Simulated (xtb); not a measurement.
The aim was a calculation of F₂Si, charge -1, doublet, geometry from GFN2-xTB (a state made from the parent by changing its charge; the spin is typed, not shown lowest), atoms displaced at random by about 0.06 Å a coordinate with xtb with GFN2-xTB.

Here is a job for xtb.
```
$ xtb mol.xyz --gfn 2 --chrg -1 --uhf 1 --hess --json

# file mol.xyz
3

Si    -0.13924523    -0.04619416     0.76426497
F      1.21174408    -0.73012581    -0.42334792
F     -1.12433306     0.84129125    -0.65352991
```

It wrote (shortened):

```
   ID    Z sym.   atoms
    1   14 Si     1
    2    9 F      2, 3

           -------------------------------------------------
          |                Calculation Setup                |
           -------------------------------------------------

           -------------------------------------------------
          |                 G F N 2 - x T B                 |
           -------------------------------------------------

          ...................................................
          :                      SETUP                      :
          :.................................................:
          :  # basis functions                  18          :
          :  # atomic orbitals                  17          :
          :  # shells                            7          :
          :  # electrons                        19          :
          :  max. iterations                   250          :
          :  Hamiltonian                  GFN2-xTB          :
          :  restarted?                      false          :
          :  GBSA solvation                  false          :
          :  PC potential                    false          :
          :  electronic temp.          300.0000000     K    :
          :  accuracy                    1.0000000          :
          :  -> integral cutoff          0.2500000E+02      :
          :  -> integral neglect         0.1000000E-07      :
          :  -> SCF convergence          0.1000000E-05 Eh   :
          :  -> wf. convergence          0.1000000E-03 e    :
          :  Broyden damping             0.4000000          :
          :  net charge                         -1          :
          :  unpaired electrons                  1          :
          ...................................................

 iter      E             dE          RMSdq      gap      omega  full diag
   1    -11.3757018 -0.113757E+02  0.839E+00    1.40       0.0  T
   2    -11.3804305 -0.472870E-02  0.667E+00    1.46       1.0  T
   3    -11.3806700 -0.239469E-03  0.761E-01    1.77       1.0  T
   4    -11.3809825 -0.312539E-03  0.350E-01    1.77       1.0  T
   5    -11.3809866 -0.407913E-05  0.248E-01    1.75       1.0  T
   6    -11.3809960 -0.939076E-05  0.193E-01    1.76       1.0  T
   7    -11.3810058 -0.987046E-05  0.109E-02    1.76       5.3  T
   8    -11.3810058  0.111257E-07  0.108E-02    1.76       5.3  T
   9    -11.3810058 -0.115817E-07  0.511E-03    1.76      11.3  T
[...]
         :: total energy             -11.379888544304 Eh    ::
[...]
   ------------------------------------------------------------------------
       1    117.21    -0.93791 ( 96.80%)    -0.80354 (  3.20%)    -0.93361
       2    200.40    -0.63487 ( 99.61%)    -0.64491 (  0.39%)    -0.63491
   ------------------------------------------------------------------------

   temp. (K)  partition function   enthalpy   heat capacity  entropy
                                   cal/mol     cal/K/mol   cal/K/mol   J/K/mol
 298.15  VIB   4.72                 1036.958      5.367      6.548
         ROT  0.180E+05              888.752      2.981     22.449
         INT  0.848E+05             1925.710      8.348     28.997
         TR   0.520E+27             1481.254      4.968     38.466
         TOT                        3406.9638    13.3158    67.4626   282.2634

       T/K    H(0)-H(T)+PV         H(T)/Eh          T*S/Eh         G(T)/Eh
   ------------------------------------------------------------------------
    298.15    0.542934E-02    0.689267E-02    0.320536E-01   -0.251610E-01
   ------------------------------------------------------------------------

         :::::::::::::::::::::::::::::::::::::::::::::::::::::
         ::                  THERMODYNAMIC                  ::
         :::::::::::::::::::::::::::::::::::::::::::::::::::::
         :: total free energy         -11.405049518169 Eh   ::
         ::.................................................::
         :: total energy              -11.379888544305 Eh   ::
         :: zero point energy           0.001463325778 Eh   ::
         :: G(RRHO) w/o ZPVE           -0.026624299642 Eh   ::
         :: G(RRHO) contrib.           -0.025160973864 Eh   ::
         :::::::::::::::::::::::::::::::::::::::::::::::::::::

           -------------------------------------------------
          | TOTAL ENERGY              -11.379888544305 Eh   |
          | TOTAL ENTHALPY            -11.372995876062 Eh   |
          | TOTAL FREE ENERGY         -11.405049518169 Eh   |
          | GRADIENT NORM               0.007971317457 Eh/α |
          | HOMO-LUMO GAP               1.763101031789 eV   |
           -------------------------------------------------
########################################################################
[WARNING] Runtime exception occurred
-1- hessian_numhess: Hessian on incompletely optimized geometry!
########################################################################

normal termination of xtb
```

Task: What went wrong, and how is it mended?

Result: --hess was run on a geometry that wasn't optimised. The run ends without an error, but with the wrong result: -11.37989 Eh against -11.38024 Eh for the correct input (0.218 kcal/mol). Signs: gap 1.76 eV in place of 1.90 eV; gradient norm 0.008 Eh/bohr in place of 0.000 Eh/bohr. Mend: use --ohess.
```diff
-$ xtb mol.xyz --gfn 2 --chrg -1 --uhf 1 --hess --json
+$ xtb mol.xyz --gfn 2 --chrg -1 --uhf 1 --ohess --json
```
